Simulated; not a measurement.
Program: an electronic-structure code.

Input:

```yaml
crystal:
  periodic: [false, false, false]
  atoms:
    - { symbol: W, position_ang: [-0.247397, 0.050398, -0.231038] }
    - { symbol: O, position_ang: [-0.080386, -0.532159, 1.563169] }
    - { symbol: H, position_ang: [-0.705456, -0.606772, 2.309947] }
    - { symbol: F, position_ang: [1.560989, -0.294416, -0.542481] }
    - { symbol: Cl, position_ang: [0.309608, 2.237199, 0.308104] }
    - { symbol: F, position_ang: [-2.053614, 0.362345, 0.186165] }
    - { symbol: Cl, position_ang: [-0.738857, -2.082931, -0.999268] }
    - { symbol: F, position_ang: [-0.636178, 0.666486, -1.955566] }
    - { symbol: Br, position_ang: [2.79777, -1.770223, 3.090441] }
    - { symbol: H, position_ang: [1.668422, -1.230528, 2.369328] }
basis:
  gaussian: { orbitals: def2-SVP }
hamiltonian:
  xc: pbe
neb:
  order_check: false
  images: 0
  f_tol: 0.05
  max_iterations: 8
  final_atoms:
    - { symbol: W, position_ang: [0.48902957, 0.11637954, -0.45605499] }
    - { symbol: O, position_ang: [-0.2372517, -1.24042176, 3.28716252] }
    - { symbol: H, position_ang: [-0.87078679, -0.61123573, 2.88994758] }
    - { symbol: F, position_ang: [1.78065567, 0.14976178, -1.81107267] }
    - { symbol: Cl, position_ang: [0.76384938, 2.38852049, -0.10428679] }
    - { symbol: F, position_ang: [-0.90933771, 0.1026467, 0.8107283] }
    - { symbol: Cl, position_ang: [0.06216626, -2.11942834, -0.91896898] }
    - { symbol: F, position_ang: [-0.80071686, 0.54916645, -1.76306116] }
    - { symbol: Br, position_ang: [2.13934159, -0.44179886, 1.2410206] }
    - { symbol: H, position_ang: [-0.54204842, -2.09419128, 2.92338658] }
  initial_path:
    images:
      - { positions_ang: [[-0.247397, 0.050398, -0.231038], [-0.080386, -0.532159, 1.563169], [-0.705456, -0.606772, 2.309947], [1.560989, -0.294416, -0.542481], [0.309608, 2.237199, 0.308104], [-2.053614, 0.362345, 0.186165], [-0.738857, -2.082931, -0.999268], [-0.636178, 0.666486, -1.955566], [2.79777, -1.770223, 3.090441], [1.668422, -1.230528, 2.369328]] }
      - { positions_ang: [[-0.18638311, 0.04937814, -0.1663451], [-0.05205886, -0.428612, 1.75026297], [-0.74820515, -0.55659874, 2.39327839], [1.63226, -0.2177265, -0.40787996], [0.24305157, 2.28533822, 0.28069], [-2.00339946, 0.29183252, 0.15450977], [-0.56665903, -2.14647795, -0.78519619], [-0.48529291, 0.54462488, -1.92099119], [2.56124412, -1.83229734, 2.50712911], [1.48034383, -1.19006223, 2.29334321]] }
      - { positions_ang: [[-0.12536921, 0.04835827, -0.1016522], [-0.02373173, -0.325065, 1.93735693], [-0.7909543, -0.50642549, 2.47660978], [1.703531, -0.141037, -0.27327893], [0.17649514, 2.33347744, 0.253276], [-1.95318492, 0.22132005, 0.12285454], [-0.39446106, -2.21002489, -0.57112439], [-0.33440782, 0.42276377, -1.88641638], [2.32471824, -1.89437168, 1.92381723], [1.29226566, -1.14959646, 2.21735842]] }
      - { positions_ang: [[-0.06435532, 0.04733841, -0.03695929], [0.00459541, -0.221518, 2.1244509], [-0.83370345, -0.45625223, 2.55994116], [1.774802, -0.06434751, -0.13867789], [0.10993871, 2.38161665, 0.225862], [-1.90297038, 0.15080757, 0.0911993], [-0.22226309, -2.27357184, -0.35705258], [-0.18352273, 0.30090265, -1.85184157], [2.08819236, -1.95644602, 1.34050534], [1.10418749, -1.10913069, 2.14137363]] }
      - { positions_ang: [[-0.00334142, 0.04631854, 0.02773361], [0.03292255, -0.117971, 2.31154487], [-0.8764526, -0.40607898, 2.64327255], [1.846073, 0.01234199, -0.00407686], [0.04338228, 2.42975587, 0.19844799], [-1.85275584, 0.0802951, 0.05954407], [-0.05006512, -2.33711878, -0.14298078], [-0.03263764, 0.17904153, -1.81726675], [1.85166647, -2.01852036, 0.75719346], [0.91610932, -1.06866492, 2.06538883]] }
      - { positions_ang: [[0.11975133, 0.06383379, -0.09321354], [-0.03462102, -0.39858369, 2.55544928], [-0.87503615, -0.45736816, 2.70494131], [1.82971866, 0.04669694, -0.45582581], [0.22349906, 2.41944703, 0.1227643], [-1.61690131, 0.085883, 0.24734013], [-0.02200728, -2.28269617, -0.33697783], [-0.22465744, 0.27157276, -1.80371536], [1.92358525, -1.62433999, 0.87815024], [0.55156989, -1.32504651, 2.27988827]] }
      - { positions_ang: [[0.24284408, 0.08134904, -0.21416069], [-0.10216458, -0.67919638, 2.79935369], [-0.87361969, -0.50865735, 2.76661007], [1.81336433, 0.08105188, -0.90757476], [0.40361583, 2.40913818, 0.0470806], [-1.38104677, 0.0914709, 0.43513619], [0.00605057, -2.22827356, -0.53097488], [-0.41667725, 0.36410399, -1.79016396], [1.99550403, -1.23015961, 0.99910703], [0.18703045, -1.5814281, 2.49438771]] }
      - { positions_ang: [[0.36593682, 0.09886429, -0.33510784], [-0.16970814, -0.95980907, 3.0432581], [-0.87220324, -0.55994654, 2.82827883], [1.79701, 0.11540683, -1.35932371], [0.58373261, 2.39882934, -0.0286031], [-1.14519224, 0.0970588, 0.62293225], [0.03410842, -2.17385095, -0.72497193], [-0.60869706, 0.45663522, -1.77661256], [2.06742281, -0.83597923, 1.12006381], [-0.17750898, -1.83780969, 2.70888715]] }
      - { positions_ang: [[0.48902957, 0.11637954, -0.45605499], [-0.2372517, -1.24042176, 3.28716252], [-0.87078679, -0.61123573, 2.88994758], [1.78065567, 0.14976178, -1.81107267], [0.76384938, 2.38852049, -0.10428679], [-0.90933771, 0.1026467, 0.8107283], [0.06216626, -2.11942834, -0.91896898], [-0.80071686, 0.54916645, -1.76306116], [2.13934159, -0.44179886, 1.2410206], [-0.54204842, -2.09419128, 2.92338658]] }
```

Command:

```bash
$ dft run input.yaml --threads 4 --pin off --max-ram 5120MiB --backend cpu --events-out ev --progress --plain --runs-dir out
```

**Question.** What does the program answer?

**Answer.** The input was rejected before any iteration.

```
Error: 2 input errors — fix all and re-run
  1. invalid value for `neb.images`: must be ≥ 1; got 0
  2. invalid value for `neb.initial_path`: its number of entries is 9 where neb.images is 0 — a listed band holds both endpoints and every movable image in path order, neb.images + 2 = 2 entries, and is never re-spaced: set neb.images to 7, or list 2 entries
```

The PBE/def2-SVP path search behind this (10 atoms in its input) lasted 0.04 s of wall time on 4 threads of Intel Xeon Platinum 8259CL (Skylake/Cascade Lake). The host was shared, so the time is rough. The program was a development build.
